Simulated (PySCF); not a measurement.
propylene glycol (C3H8O2), singlet, at a GFN2-xTB geometry.

Here is a job for PySCF.
```python
from pyscf import gto, scf, dft

mol = gto.M(
    atom='''
C     1.83324331    0.13638099    0.35090210
C     0.42691443    0.30654220   -0.21207806
O    -0.28124422    1.34971891    0.43155499
C    -0.38814764   -0.99223231   -0.10847029
O    -1.67642873   -0.82208827   -0.63781928
H     2.36667096    1.08275455    0.30757844
H     1.78849069   -0.19345144    1.38820166
H     2.38133734   -0.60316406   -0.22521041
H     0.47213216    0.61355869   -1.26229834
H    -0.25594914    1.19385292    1.38370519
H     0.09000513   -1.79465989   -0.67338889
H    -0.44945832   -1.29548663    0.95090902
H    -1.96390590    0.07140544   -0.40150486
''',
    basis='6-31g**',
    verbose=4,
)

mf = dft.RKS(mol)
mf.xc = 'pbe'
mf = mf.density_fit(auxbasis='def2-universal-jkfit')
mf.kernel()
```

Q: What does this run give for the Mulliken (on the basis functions themselves) charges in atom order, total energy, number of basis functions?

A: 
```
Item                                                                                                                                                                                     Value
------------------------------------------------------------------  --------------------------------------------------------------------------------------------------------------------------
Mulliken (on the basis functions themselves) charges in atom order  C1 -0.38, C2 0.07, O3 -0.50, C4 0.04, O5 -0.51, H6 0.14, H7 0.11, H8 0.13, H9 0.13, H10 0.30, H11 0.11, H12 0.07, H13 0.30
total energy                                                                                                                                                                      -269.2428 Eh
number of basis functions                                                                                                                                                                  110
```

Q: Roughly what does it cost on one core?

A: roughly 25 core-seconds.
